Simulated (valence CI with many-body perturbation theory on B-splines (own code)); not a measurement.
## A CI+MBPT run for Sg43+

Computed by relativistic CI+MBPT: three valence electrons over a frozen Dirac-Fock core [Kr] 4d10 4f14, radial functions for each j: 6 s, 6 p, 5 d, 3 f, 1 g, with the one-electron correlation potential Σ1 (screened to all orders), the two-electron term Σ2, the three-electron term Σ3, Breit, model QED; selected single and double excitations, second order for the rest, scaled by the run's own slope (own B-spline code, finite nucleus).

Command, and the settings that its task file holds:

```sh
python run_cv.py task.json out
```

```
atom Sg  Z=106  mass_number=269  rms_radius_fm=5.9666
core [Kr] 4d10 4f14
valence 5s2 5p1
avg = 1
basis = S
breit = 1
cap = 10000
capref = 1200
cscale = 1
de = 0.0
dress = 0
eps = 2e-08
extrap = 1
h = 0.27
hh = 1
l2 = 3
lcore = 6
maxit = 2
n2 = 5
natural = 1
nlev = 20
nno = [3, 3, 3, 2, 1]
nroot = 26
nsp = [3, 3, 2, 1, 0]
pt2 = 1
qed = 1
rpa = 1
s1 = 1
s2 = 1
s3 = 1
screen = 1
tol = 2e-05
whole = 1
```

It took 66 s on 1 thread of Arm Neoverse V2, with other jobs on the host.

Log. The first blocks belong to the next ion, which gives the ionisation energy. Fields: 2J, parity (1 odd), roots, reference size, generating configurations, candidates as configurations/state functions, variational space P, stored matrix elements, Davidson steps; e2 is the range of second-order energies in hartree. The first line gives the box (bohr), its intervals, the orbitals and the steps of their self-consistent field. Window is the range of levels sought, series limit the energy at which the first omitted orbital would enter, core excitation an estimate of the first excitation out of the core, left out the lowest levels not solved, and shifts from estimates the range by which levels moved from their first estimate, all in cm⁻¹.

```
rmax 3.4 intervals 57 orbitals 36 references ['5s2 5p', '5s 5p2', '5s2 5d', '5s2 5f', '5p3'] scf 3 t 1.3
2J=0 par=0 roots 2 ref 15 generators 2 cand 92/92 P 107/107 nnz 0 it 0
   second order: generators 6 cand 0/0 e2 -0.00000 -0.00000
reference levels 244, estimated 17, window 2626658 1/cm; series limit 6041908, core excitation 3283322
2J=1 par=1 roots 2 ref 25 generators 3 cand 453/654 P 555/813 nnz 0 it 0
2J=1 par=1 roots 2 ref 25 generators 8 cand 815/1234 P 663/971 nnz 0 it 0
   second order: generators 10 cand 862/1316 e2 -0.00000 -0.00000
2J=1 par=0 roots 2 ref 22 generators 3 cand 186/261 P 558/813 nnz 0 it 0
2J=1 par=0 roots 2 ref 22 generators 7 cand 606/902 P 673/971 nnz 0 it 0
   second order: generators 9 cand 661/1009 e2 -0.00000 -0.00000
2J=3 par=1 roots 2 ref 39 generators 4 cand 700/1543 P 759/1455 nnz 0 it 2
2J=3 par=1 roots 2 ref 39 generators 8 cand 616/1385 P 852/1662 nnz 0 it 2
   second order: generators 13 cand 749/1683 e2 -0.00000 -0.00000
2J=3 par=0 roots 3 ref 31 generators 4 cand 485/974 P 743/1447 nnz 0 it 2
2J=3 par=0 roots 3 ref 31 generators 10 cand 873/1972 P 846/1662 nnz 0 it 2
   second order: generators 13 cand 970/2214 e2 -0.00000 -0.00000
2J=5 par=0 roots 2 ref 29 generators 4 cand 539/1261 P 700/1450 nnz 0 it 2
2J=5 par=0 roots 2 ref 29 generators 9 cand 1156/2990 P 818/1697 nnz 0 it 2
   second order: generators 13 cand 1038/2743 e2 -0.00000 -0.00000
left out: unestimated 3831652, estimated 3443249, shifts from estimates -9 to 0
operators 5.5
```

The Davidson iterations stopped at their limit. The settings are bad on purpose, so the numbers may not be properties of the ion.

The last digits are not significant, and no measured levels were compared; by estimate large intervals hold to a few tenths of a per cent, small ones and those within an open d or f shell to about a per cent. The list stops below the first excitations out of the core. The start configuration was taken from a lighter ion of the sequence.

```
Valence energy                            : -217.1982 hartree
Ionisation energy                         : 1859.8 eV
Reference configurations for the orbitals : 5s2 5p, 5s 5p2, 5s2 5d, 5s2 5f, 5p3
Radial orbitals                           : 36
Box radius                                : 3.394 bohr
Largest variational space                 : 1697
Lowest levels                             : (5s^2 5p1/2) J=1/2 0, (5s 5p1/2^2) J=1/2 797860, (5s^2 5p3/2) J=3/2 1517400, (5s 5p1/2 5p3/2) J=3/2 [a] 2224400, (5s 5p1/2 5p3/2) J=5/2 2281500, (5s 5p1/2 5p3/2) J=3/2 [b] 2351300, (5s 5p1/2 5p3/2) J=1/2 2356600 cm⁻¹
```

Levels are named by their leading jj configuration (3d3/2^4 stands for four electrons in 3d with j = 3/2), which in mixed levels can hold well under half, so a name can repeat and another be missing. Letters in brackets count levels of one name in rising energy.
